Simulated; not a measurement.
Here is a job for the program. It runs bent FBO in an excited spin state; the ground state is a linear closed-shell singlet.
Input:
```yaml
crystal:
  periodic: [false, false, false]
  atoms:
    - {symbol: F, position_ang: [-0.99621526, 0.24724638, 0.11745443]}
    - {symbol: B, position_ang: [0.04267924, -0.54682470, -0.35213529]}
    - {symbol: O, position_ang: [1.09406763, 0.06361327, 0.08794831]}
basis:
  gaussian:
    orbitals: cc-pVDZ
hamiltonian:
  xc: blyp
magnetization: {spin_polarized: true, initial_magnetization: 2}
```

Task: Predict the number of basis functions from BLYP/cc-pVDZ.

Result: 42

Task: Estimate the total energy that BLYP/cc-pVDZ returns for this input.

Result: -199.8251 Eh

Task: Predict the <S^2> from BLYP/cc-pVDZ.

Result: 2.002
